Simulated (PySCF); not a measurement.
# Correlation energy of B⁺ (boron, charge +1)

[He] 2p2, high-spin 3P determinant (an excited configuration). All numbers are calculated (PySCF 2.14, scalar relativity by spin-free X2C-1e, in ANO-RCC-VTZP (4s3p2d1f, 30 functions)). Frozen: 1s2; 2 electrons correlated.

With two correlated electrons CCSD is exact within the correlated space (frozen core and kept virtual orbitals).

| level | correlation energy (mhartree) |
| --- | --- |
| CCSD | -8.54 |

Diagnostics: T1 = 0.0012, D1 = 0.0017, largest double amplitude 0.041.

Cost of the coupled-cluster step: roughly 0.09 core-seconds, for 2 correlated electrons.

Iterations:

```
CC2 = 0
CCSD nocc = (np.int64(2), np.int64(0)), nmo = (29, 29)
frozen orbitals [[0], [0]]
max_cycle = 100
direct = 0
conv_tol = 1e-08
conv_tol_normt = 1e-06
diis_space = 8
diis_start_cycle = 0
Init t2, MP2 energy = -0.00642692235849938
Init E_corr(UCCSD) = -0.0064269223585808
cycle = 1  E_corr(UCCSD) = -0.00796262943880489  dE = -0.00153570708  norm(t1,t2) = 0.01399
cycle = 2  E_corr(UCCSD) = -0.0083723325093104  dE = -0.000409703071  norm(t1,t2) = 0.00435237
cycle = 3  E_corr(UCCSD) = -0.00854787878105607  dE = -0.000175546272  norm(t1,t2) = 0.00146984
cycle = 4  E_corr(UCCSD) = -0.00854412951231882  dE = 3.74926874e-06  norm(t1,t2) = 0.00014235
cycle = 5  E_corr(UCCSD) = -0.00854432640194767  dE = -1.96889629e-07  norm(t1,t2) = 8.62394e-06
cycle = 6  E_corr(UCCSD) = -0.00854430561863457  dE = 2.07833131e-08  norm(t1,t2) = 8.37992e-07
cycle = 7  E_corr(UCCSD) = -0.00854430870894067  dE = -3.0903061e-09  norm(t1,t2) = 1.25493e-07
UCCSD converged
E(UCCSD) = -23.8495185498498  E_corr = -0.008544308708940667
```
